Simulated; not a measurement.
Values are calculated unless marked as measured or tabulated.
The holmium ion Ho63+, 4 electrons, occupied as [He] 2s2.

Code: a radial shooting solver on a logarithmic mesh with Libxc functionals. Model: Dirac Kohn-Sham, PBE, spin-unpolarised, spherical densities, finite nucleus; Fermi nuclear charge, rms radius 5.2022 fm.

Energy parts (hartree):
part                       energy
total                  -5896.4449
kinetic                 6788.6235
electron-nucleus      -12800.0638
Hartree                  175.5733
exchange-correlation     -60.5778

Orbitals (lengths in bohr, moments of r in powers of bohr; <r^-3> diverges for s and p1/2; r(max) is where P^2 peaks):
| orbital | occ. | eigenvalue (hartree) | <r^-3> | r(max) | <r^2> | <1/r> | small-component weight |
|---|---|---|---|---|---|---|---|
| 1s1/2 | 2 | -2303.914 | - | 0.01309 | 0.0005828 | 76.26 | 6.31e-02 |
| 2s1/2 | 2 | -564.7845 | - | 0.07257 | 0.008246 | 19.27 | 1.54e-02 |

The highest occupied level is 2s1/2 at -15368.6 eV. The density falls to 0.001 e/bohr^3 at r = 0.31 bohr. Summed over all electrons, <r^2> = 0.01766 bohr^2, which gives a Langevin (diamagnetic) susceptibility term of -0.014 x 10^-6 cm^3/mol. The electron density at the nucleus is 7.877e+05 e/bohr^3. For comparison, the ionisation energy in NIST's Atomic Spectra Database is 15448 eV (theoretical). In exact Kohn-Sham theory the highest level is minus the ionisation energy, but local and semilocal functionals leave it too shallow, through self-interaction and a potential that decays too fast; potentials with the right tail come closer.

Cost: the run behind this took 0.04 s of wall time on one thread (processor not recorded).
